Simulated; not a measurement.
Input:

Input:
```yaml
crystal:
  periodic: [false, false, false]
  atoms:
    - {symbol: Nb, position_ang: [-0.03348067, 0.01583237, 0.06870002]}
    - {symbol: O, position_ang: [-1.25775266, -1.14517377, -0.12931487]}
    - {symbol: F, position_ang: [-0.34759301, 1.63675701, -0.84621835]}
    - {symbol: F, position_ang: [1.61811840, -0.69095002, 0.64819813]}
basis:
  gaussian:
    orbitals: def2-TZVPD
hamiltonian:
  xc: {name: BHLYP}
magnetization: {spin_polarized: true, initial_magnetization: 1}
output: {forces: true}
```

Task: Which total energy does the run end on?

Result: -331.95953 Eh (BHLYP/def2-TZVPD). The basis has 160 functions.

The spin state was set by rule; other spins were not relaxed.
